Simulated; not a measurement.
Reactions of CH$_{6}$BFO$_{2}$Si, SMILES `COB(F)O[SiH3]`.

Computed with an electronic-structure code on PBE0-D4/def2-TZVP structures; ΔE is electronic, products minus reactants. CCSD(T)/CBS adds triple-zeta CCSD(T) − MP2 to the extrapolated MP2 energy (def2 sets, frozen cores). This one scheme is used for every species, atoms too. No spin–orbit coupling; open shells (•) take unrestricted orbitals. Spin–orbit coupling would lower the free atoms: a little for B, C, F, O, Si. Elements past krypton have def2 core potentials. For Cd outer-core shells are correlated without core-valence functions, so the limit isn't a true one: a few kJ/mol of doubt a bond, and 10 to 20 or more in all where bonds break to atoms. Each species was taken in one conformer, which may not be the lowest.

**Question.** Order these by ΔE at CCSD(T)/CBS, lowest first. (An estimate is asked.)
A. `COB(F)O[SiH3]` → `FBO[SiH3]` + `C=O`
B. `COB(F)O[SiH3]` + CH₃OH → `CO[SiH3]` + `COB(O)F`
C. `COB(F)O[SiH3]` → `COB(O)F` + `[SiH2]`
D. `COB(F)O[SiH3]` + `[OH][Cd][Cl]` → `[SiH3][O][Cd][Cl]` + `COB(O)F`
E. `COB(F)O[SiH3]` + H–F → `FB(F)O[SiH3]` + CH₃OH
F. `COB(F)O[SiH3]` → `[CH2]` (triplet) + `OB(F)O[SiH3]`
G. `COB(F)O[SiH3]` → B• + C• + F• + 6 H• + 2 O• + Si•

**Answer.** D (-3.7 kcal/mol), E (-1.3 kcal/mol), B (+0.7 kcal/mol), A (+56.1 kcal/mol), C (+77.7 kcal/mol), F (+91.1 kcal/mol), G (+1159.8 kcal/mol).

Largest T1 diagnostic: 0.015, for `C=O`.

Wall-clock times of runs on species here (2 to 12 atoms): PBE0-D4/def2-TZVP relaxation (13 runs), 0.76 to 98 s each; PBE0-D4/def2-TZVP vibrational analysis (13 runs), 0.9 s to 4.2 min each. They ran on 2 to 4 threads of AMD EPYC 7R13 or Arm Neoverse V1 (where recorded). Some hosts were shared, and the program was a development build.
